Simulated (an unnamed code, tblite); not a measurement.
Removing and adding an electron: Ti(NCS)(NMe2)3 (C₇H₁₈N₄STi). The state is a singlet with charge 0. Geometry: PBE-D4/def2-SVP. The unnamed code, gas phase; energy differences of separate SCF runs; the oxidised species was run as a doublet alone; the reduced species was run as a doublet alone.

Cartesian coordinates in Å:
```
Ti 0.459 0.002 -0.030
N 2.433 0.010 -0.156
C 3.642 0.015 -0.234
S 5.235 0.022 -0.334
N -0.123 -0.033 1.773
C 0.506 -1.060 2.585
C -1.031 0.827 2.494
H 1.105 -0.625 3.422
H 1.202 -1.673 1.971
H -0.245 -1.754 3.035
H -1.467 1.584 1.814
H -1.874 0.249 2.947
H -0.523 1.362 3.334
N -0.288 -1.511 -0.892
C 0.194 -1.726 -2.245
C -1.197 -2.526 -0.412
H 0.741 -2.694 -2.347
H 0.900 -0.920 -2.542
H -0.640 -1.731 -2.988
H -1.519 -2.296 0.622
H -2.113 -2.591 -1.049
H -0.732 -3.542 -0.417
N -0.295 1.540 -0.836
C 0.299 2.793 -0.402
C -1.306 1.681 -1.858
H 0.795 3.335 -1.242
H 1.078 2.609 0.371
H -0.459 3.482 0.043
H -1.710 0.689 -2.140
H -2.161 2.311 -1.508
H -0.906 2.171 -2.780
```

The xTB rows come from tblite. LC-ωPBE has ω = 0.4 bohr⁻¹. Single mean-field runs in def2-TZVP are fitted with def2-universal-jkfit. HOMO above LUMO, or a gap near zero within one spin, warns that the state may not be the lowest or that an electron is smeared out.

| level | −HOMO (eV) | vertical IE (eV) | −LUMO (eV) | vertical EA (eV) | HOMO–LUMO gap (eV) | IE − EA (eV) | remarks |
| --- | --- | --- | --- | --- | --- | --- | --- |
| GFN1-xTB | 10.27 | 12.40 | 8.49 | 6.17 | 1.78 | 6.23 | – |
| GFN2-xTB | 9.19 | 11.33 | 7.09 | 4.81 | 2.10 | 6.52 | – |
| PBE0-D4/def2-TZVP | 6.51 | 7.86 | 1.37 | 0.39 | 5.14 | 7.47 | HOMO above zero (-1 doublet) |

(1) Estimate the rows for PBE-D4/def2-TZVP, LC-ωPBE/def2-TZVP.

Answers

(1) 
```tsv
level	−HOMO (eV)	vertical IE (eV)	−LUMO (eV)	vertical EA (eV)	HOMO–LUMO gap (eV)	IE − EA (eV)	remarks
PBE-D4/def2-TZVP	5.34	–	2.19	0.06	3.16	–	HOMO above zero (-1 doublet), gap within one spin near zero (-1 doublet)
LC-ωPBE/def2-TZVP	9.03	8.23	-0.71	0.64	9.75	7.59	–
```

Relaxing the reduced species (PBE-D4/def2-SVP) changes its energy by -0.51 eV at PBE-D4/def2-TZVP, so the adiabatic electron affinity to this nearest minimum is 0.57 eV. At PBE0-D4/def2-TZVP it is 0.96 eV. The highest occupied level of the relaxed charge -1 doublet lies above zero (up to 1.29 eV). By energy differences its removal costs 0.57 eV (each at its own geometry, to the charge 0 singlet, at PBE-D4/def2-TZVP); self-interaction error and the lack of diffuse functions both raise the level.  Run but left out: PBE-D4/def2-TZVP (charge +1 doublet: an occupied level 0.02 eV above an empty one).   A HOMO above zero means that the electron is unbound at that level or that self-interaction error raises the level; the energy of removing that electron tells which. Raw xTB energy differences between charge states are shifted by several eV; the methods need an empirical correction for them. Sets without diffuse functions give affinities that are too small.

Wall times with 31 atoms in the input: PBE-D4/def2-TZVP single point in the unnamed code (3 runs), 3.3 to 7.5 s each on one NVIDIA H100 GPU, with 2 threads; LC-wPBE/def2-TZVP single point in the unnamed code (3 runs), 4.2 to 9.5 s each on one NVIDIA H100 GPU, with 2 threads; PBE0-D4/def2-TZVP single point in the unnamed code (3 runs), 2.3 to 7 s each on one NVIDIA H100 GPU, with 2 threads. They ran on 2 threads of AMD EPYC 7R13, plus one NVIDIA H100 GPU. The hosts and some GPUs were shared with other jobs. The unnamed code was a development build.
